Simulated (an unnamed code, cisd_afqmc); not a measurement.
System: GeSiH$_{5}$, charge 1, singlet. GeSiH5+ (parent SMILES [SiH3][GeH2], singlet).
B3LYP-D3(BJ)/def2-TZVP minimum from the unnamed code:
```xyz
7

Si    -1.6236     0.1839    -0.0085
Ge     0.7898    -0.0884    -0.0008
H     -2.1148    -0.8572    -0.9237
H     -1.8417     1.5772    -0.4252
H     -1.8912    -0.0789     1.4212
H      1.5143    -1.4266    -0.2163
H      1.7911     1.0410     0.2889
```
Charge +1, spin multiplicity 1.

Total energies in def2-SVP, 12 correlated electrons, 19 frozen orbitals. UHF or UKS for unpaired electrons; spin-orbit terms are left out. Cores are frozen in correlated methods (noble-gas shells, and filled d and f shells in the p block). No relativity. AFQMC/CISD: phaseless, guided by CISD from CCSD amplitudes; bars are statistical, one sigma. Outlying blocks are dropped, and bars are widened where a walk drifts. Over all cases where full CI ran beside it in this data, AFQMC minus full CI had a median of +0.1 mEh and passed +0.4 mEh in a tenth of the cases. The spin of H5GeSi+ (parent SMILES [SiH3][GeH2], singlet) was assumed, and the state is the lowest solution found for it.

The bar of a AFQMC/CISD walk is widened from 0.24 to 0.31 mEh, since its error had not levelled off in the blocking analysis, or few joins of blocks were possible.

| method | program | energy (Eh) | minus CCSDT(Q) (mEh) |
|---|---|---|---|
| HF | unnamed code | -2366.56012 | 228.03 |
| MP2 | unnamed code | -2366.73721 | 50.93 |
| CCSD | unnamed code | -2366.78183 | 6.32 |
| CCSD(T) | unnamed code | -2366.78685 | 1.29 |
| CCSDT(Q) | unnamed code | -2366.78815 | 0.00 |
| AFQMC/CISD | cisd_afqmc | -2366.7879 ± 0.0003 | 0.2 ± 0.3 |

Rough core times of the unnamed code's runs on a shared machine: CCSD(T) under 20 s, CCSDT(Q) 50 s.
